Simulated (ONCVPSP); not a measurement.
## Cutoff test, Bk (Z = 97), ONCV

- Element: Bk (Z = 97)
- Generator: ONCVPSP 4.0.1
- Type: optimised norm-conserving Vanderbilt (ONCV)
- Functional: PBE
- Relativity: scalar-relativistic
- Frozen core: [Xe] 4f14 5d10
- Valence charge: 19
- Reference configuration: 5f9 6s2 6p6 7s1.75 7p0.25
- Partial waves: 6s+7s: rc 2.30 bohr, ncon 4, nbas 8, qcut 5.1 1/bohr, 2 projectors; 6p+7p: rc 2.50 bohr, ncon 4, nbas 8, qcut 4.5 1/bohr, 2 projectors; d scattering state at 0.37 Ha: rc 2.45 bohr, ncon 3, nbas 8, qcut 4.5 1/bohr, 2 projectors, debl 0.7 Ha; 5f: rc 1.50 bohr, ncon 4, nbas 8, qcut 9.2 1/bohr, 2 projectors, debl 0.8 Ha
- Local potential: polynomial inside 1.00 bohr (lpopt 5, dvloc0 0 Ha)
- Core correction: Teter function, fcfact 5, rcfact 1.6

In the d channel the program set the typed energies aside and used 0.050, 0.750 Ha.

**Question.** For each optimised wave give the share of its norm inside rc, the residual kinetic energy above qcut (Ha) and the cutoffs (Ha) for errors of 10, 1, 0.1 and 0.01 mHa per electron.

**Answer.**

```
         wave  norm inside rc  residual KE  10 mHa  1 mHa  0.1 mHa  0.01 mHa
           6s           0.975      7.9e-06     6.0    9.1     11.0      13.5
           7s           0.084      1.4e-05     2.9    8.7     11.1      14.7
           6p           0.912      7.5e-06     4.5    5.8      6.9       8.5
           7p           0.023      4.3e-06     2.6    4.2      5.5       8.3
d projector 1           0.061      1.1e-07     2.6    4.6      6.2       7.5
d projector 2           0.253      7.5e-06     4.8    6.5      7.8       9.9
           5f           0.747      9.9e-04    36.2   43.2    111.5     145.7
f projector 2           0.059      1.9e-04    31.0   38.1     44.5      83.2
```

The occupied waves need 43 Ha and 112 Ha for 1 and 0.1 mHa. Note: ghosts flagged at negative energy: s at -308.5 eV, p at -120.7 eV; GHOST(+) flagged for d at 17.7 eV. A true bound ghost makes a file unfit for plane-wave use. 2 of 4 tests not solved or not reliable.

The ONCVPSP run behind this took 7.7 s of wall time on one thread (processor not recorded).
